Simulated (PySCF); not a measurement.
# [Tm(Cp)]+ at several levels of theory

Computed with PySCF 2.14.0 (density fitting, no spin-orbit coupling) at the geometry relaxed with PBE0:

```xyz
11
[Tm(Cp)]+ (singlet in the valence; each metal's 4f electrons, 13 of them, lie in its core potential, out of spins and levels)
Tm    0.0000    0.0000   -0.6204
C     1.2085    0.0000    1.7210
C     0.3734    1.1493    1.7210
C    -0.9777    0.7103    1.7210
C    -0.9777   -0.7103    1.7210
C     0.3734   -1.1493    1.7210
H     2.2986    0.0000    1.7865
H     0.7103    2.1861    1.7865
H    -1.8596    1.3511    1.7865
H    -1.8596   -1.3511    1.7865
H     0.7103   -2.1861    1.7865
```

```tsv
level	basis	state	HOMO (eV)	gap (eV)	charge on Tm1 (e)	population of f-type functions on Tm1 (polarisation alone where 4f lies in the core)	dipole about the centre of mass (D)	largest force component (eV/Å)
PBE0	Tm lcecp-0-SVP with ECP59, C def2-SVP, H def2-SVP	singlet	–	–	1.03	0.01	5.91	0.00
revPBE	the same	singlet	–	–	0.96	0.01	5.57	0.51
PBE0	Tm lcecp-0-TZVP with ECP59, C def2-TZVP, H def2-TZVP	singlet	–	–	1.32	0.01	5.82	0.38
```

In the lcecp rows the 4f levels are missing from HOMO and gap, and the state counts the valence alone.

Charges are Mulliken's, which hang on the basis. The relaxation used the grid (50, 194), these runs (75, 302) or, all-electron (x2c bases, spin-free X2C Hamiltonian), (99, 590).

Task: What does B3LYP with Tm lcecp-0-SVP with ECP59, C def2-SVP, H def2-SVP give here?

Result: state singlet, charge on Tm1 (e) 0.97, population of f-type functions on Tm1 (polarisation alone where 4f lies in the core) 0.01, dipole about the centre of mass (D) 5.80, largest force component (eV/Å) 0.26. Time: 5.9 s on 2 threads of AMD EPYC 9B45 (Zen 5), with other jobs on the host, from an already converged density.

An lcecp potential fixes the number of 4f electrons, so in runs with it no electron can move into or out of that shell.
